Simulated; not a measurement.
A nudged elastic band was laid between two geometries of CH₄BClOSi (9 atoms, charge 0, multiplicity 1).

These are results of UKS PBE0-D4/6-31G*, not measurements.

```
movable images  : 5
climbing image  : yes
spring          : 5.0 eV/Å²
optimiser       : quadratic models (default)
start path      : through a guess of the saddle point
force threshold : 0.05 eV/Å
iteration limit : 60
end points      : relaxed
```

First end point:

```xyz
9
Properties=species:S:1:pos:R:3
Cl -2.498 1.152 0.130
B -0.942 0.406 0.016
C 0.357 0.626 0.895
O 1.262 -0.309 0.252
Si 0.228 -0.915 -0.949
H 0.765 1.647 0.854
H 0.233 0.372 1.959
H -0.021 -2.383 -0.836
H 0.704 -0.643 -2.338
```

Last end point:

```xyz
9
Properties=species:S:1:pos:R:3
Cl -2.379 1.068 -0.188
B -0.698 0.518 -0.496
C 0.435 0.558 0.688
O 1.131 -0.737 0.570
Si 0.035 -1.442 -0.425
H 1.185 1.341 0.530
H 0.040 0.639 1.704
H 0.592 -2.796 -0.811
H -0.253 0.804 -1.590
```

Q: Which bonds break or form, and what moves?

A: Bonds broken: Si5–H9. Bonds formed: B2–H9.

Q: Give the energies along the band, and the barrier.

A: It converged. The highest image is number 3 of 0 to 6, 75.5 kJ/mol above the first end and 31.6 kJ/mol above the last; the last end lies 43.8 kJ/mol above the first. A vibrational analysis at the climbing image gives one clearly imaginary mode, 605i cm⁻¹: a first-order saddle point. The orbitals were unrestricted but ended closed-shell.

| image | path coordinate (Å) | energy (kJ/mol) | Si5–H9 (Å) | B2–H9 (Å) |
| --- | --- | --- | --- | --- |
| 0 | 0.00 | 0.0 | 1.49 | 3.06 |
| 1 | 0.64 | 7.7 | 1.49 | 2.81 |
| 2 | 1.27 | 38.9 | 1.50 | 2.38 |
| 3 | 1.91 | 75.5 | 1.60 | 1.74 |
| 4 | 2.41 | 49.3 | 1.92 | 1.29 |
| 5 | 2.91 | 45.4 | 2.27 | 1.23 |
| 6 | 3.41 | 43.8 | 2.55 | 1.22 |

Q: What is the geometry of the highest image?

A: 
```xyz
9
Properties=species:S:1:pos:R:3:forces:R:3
Cl -2.380 1.211 -0.249 0.00 0.01 0.00
B -0.927 0.285 -0.022 -0.01 -0.02 -0.01
C 0.448 0.594 0.770 0.02 -0.03 0.00
O 1.271 -0.577 0.482 -0.01 0.01 0.00
Si 0.090 -1.236 -0.509 0.00 0.01 0.01
H 0.988 1.495 0.460 0.00 0.01 0.00
H 0.264 0.645 1.851 0.00 0.00 0.00
H 0.413 -2.459 -1.287 0.00 0.00 0.00
H -0.078 -0.005 -1.513 0.00 0.00 0.00
```

Q: What are the harmonic wavenumbers there?

A: 605i, 232, 241, 368, 413, 532, 697, 737, 813, 869, 913, 960, 983, 1149, 1185, 1287, 1485, 1817, 2279, 3076, 3141 cm⁻¹.

The band took 12 iterations and of the order of 5 core-minutes.

The run took 2.4 min on 2 threads of Intel(R) Xeon(R) 6975P-C (Granite Rapids), with other jobs on the host, peak memory 0.34 GiB.
